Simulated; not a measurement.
The gradient vanishes at this geometry of SiH5.

```xyz
6

Si     0.0000     0.0000     0.0762
H      0.0000     0.0000     1.5528
H      1.4698     0.0000    -0.4072
H      0.0000     1.4698    -0.4072
H     -1.4698     0.0000    -0.4072
H      0.0000    -1.4698    -0.4072
```
Charge 0, spin multiplicity 2.

Question: Minimum or saddle, according to frozen-core CCSD(T)/def2-TZVP, unrestricted as run?

Answer: Saddle of order 3, 366i, 357i, 357i cm⁻¹. Modes (cm⁻¹): 366i, 357i, 357i, 832, 911, 911, 1062, 1602, 1838, 1838, 1974, 2287. The lowest imaginary mode moves mainly H4, H3, H6, H5. Stepping along it and relaxing lowers the energy by 5.22 kJ/mol: the bonds are kept, in a shape that is trigonal bipyramidal (that point against this one: H–Si 1.49/1.50/1.60 against 1.48/1.55 Å; sorted bond angles differing by up to 36°), and the point group is then D3h (first-order saddle, 692i cm⁻¹). A further push along that mode leads 58.1 kJ/mol lower still, to a shallow minimum of a very loose contact (lowest mode 32 cm⁻¹) (separated H4Si + H (closest contact H···H 3.9 Å), [H].[SiH4]; C3v). At the final point <S²> of the reference = 0.75. At the end point: Which piece holds the spin is not read from the run. At the end point: Distances between the pieces and their soft modes are only loosely converged.
